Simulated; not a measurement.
Reactions of `BN[SiH2]O`.

Program: an electronic-structure code. Geometries: PBE0-D4/def2-TZVP. ΔE: electronic, gas phase. CCSD(T)/CBS adds triple-zeta CCSD(T) − MP2 to the extrapolated MP2 energy (def2 sets, frozen cores). For Ga, Ge outer-core shells are correlated without core-valence functions, which leaves a few kJ/mol of doubt a bond. Scalar relativity is left out up to krypton. One conformer a species, not always the lowest.

Problem. Order these by ΔE at CCSD(T)/CBS, lowest first. (Estimate.)
A. `BN[SiH2]O` + `CN[SiH](C)O` → `C[SiH](O)N[SiH2]O` + `BNC`
B. `BN[SiH2]O` + `CC(C)[O][AlH2]` → `O[SiH2][O][AlH2]` + `BNC(C)C`
C. `BN[SiH2]O` + `C[O][Ga]([SH])[O]C` → `BN[SiH2]OC` + `C[O][Ga]([OH])[SH]`
D. `BN[SiH2]O` + `N[CH]([SiH3])[GeH3]` → `BN[SiH2][SiH3]` + `N[CH](O)[GeH3]`

Solution. B (-1.01 eV), A (-0.32 eV), C (-0.02 eV), D (+2.00 eV).

Largest T1 diagnostic: 0.014, for `C[O][Ga]([OH])[SH]`.

Wall times of runs on species here: PBE0-D4/def2-TZVP vibrational analysis (7 runs), 28 s to 4.1 min each. They ran on 2 to 4 threads of Arm Neoverse V1 or Arm Neoverse V2 (where recorded). Some shared hosts; development build.
